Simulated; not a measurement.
Species: Fm VIII. Configuration: [Hg] 5f(5/2: 6, 7/2: 2) 6p(1/2: 1, 3/2: 4) (not the ground configuration). Calculated with a radial shooting solver on a logarithmic mesh with Libxc functionals: Dirac Kohn-Sham, BLYP, spin-unpolarised, spherical densities, finite nucleus; Fermi nuclear charge, rms radius 5.89 fm (estimated from 0.836 A^(1/3) + 0.57 fm).

Radial electron density D(r) = 4 pi r^2 rho(r):

r (bohr),D(r) (e/bohr)
0.000891,31.84
0.001188,44.76
0.001598,62.07
0.002131,82.93
0.002842,106.8
0.003791,131.2
0.005056,151.8
0.006744,162.8
0.009067,160.7
0.01209,149.0
0.01613,141.5
0.02151,153.9
0.02869,183.1
0.03827,197.4
0.05145,175.9
0.06862,161.9
0.09153,188.3
0.1221,184.7
0.1628,134.0
0.2172,137.0
0.2896,137.4
0.3894,76.19
0.5194,52.25
0.6927,45.74
0.9239,27.63
1.232,15.01
1.644,6.164
2.21,1.156
2.947,0.08005
3.931,0.001327

D(r) has 4 maxima, at r = 0.00748, 0.0371, 0.105, 0.255 bohr, and minima at 0.0160, 0.0654, 0.184 bohr, inside which lie 2.12, 10.79, 30.28 electrons.

Timing: the calculation behind this needed 0.24 s on one thread (processor not recorded).
